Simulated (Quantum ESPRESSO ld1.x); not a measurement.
Ac V, 85 electrons, occupied as [Hg] 6p5 (the NIST ground configuration). Calculated with ld1.x of Quantum ESPRESSO 7.5: scalar-relativistic Kohn-Sham, LDA (Slater exchange, Perdew-Zunger correlation), spin-polarised, spherical densities, point nucleus; open shells are filled with parallel spins first.

Normalised radial functions P(r) = r R(r), r in bohr:

```
   r/bohr * 5f down, o 6d up, + 6d down (the largest magnitude, 0.828, reaches the edge; | marks zero, & curves that meet)
0.0007704                             &
 0.001061                             &
 0.001449                             &
 0.001996                             &
 0.002727                             &
 0.003755                             &
  0.00513                             &
 0.007065                             &
 0.009652                             &
  0.01329                             &
  0.01816                             &
  0.02501                             *&
  0.03416                             * &
  0.04667                             |* &
  0.06427                             |*   &
  0.08781                             |  * &
   0.1209                             |   & *
   0.1652                             &         *
   0.2275                       &     |           *
   0.3108                      &      |          *
    0.428                            &|   *
   0.5847                    *        |        &
   0.8052        *                    |           &
      1.1  *                          | &
    1.515   *           &             |
     2.07     o+   *                  |
    2.827        &          *         |
    3.894                  &      *   |
    5.319                          & *|
    7.326                             &
    10.01                             &
```

5f down (empty): eigenvalue -32.794 eV, 1 radial node at r = 0.473 bohr, <r> = 1.57 bohr, 90 % of the charge inside 2.48 bohr. 6d up (empty): eigenvalue -30.845 eV, 3 radial nodes at r = 0.162, 0.438, 1.15 bohr, <r> = 2.50 bohr, 90 % of the charge inside 3.59 bohr. 6d down (empty): eigenvalue -30.355 eV, 3 radial nodes at r = 0.162, 0.438, 1.15 bohr, <r> = 2.52 bohr, 90 % of the charge inside 3.62 bohr.

The calculation behind this needed 1.6 s on one thread (processor not recorded).
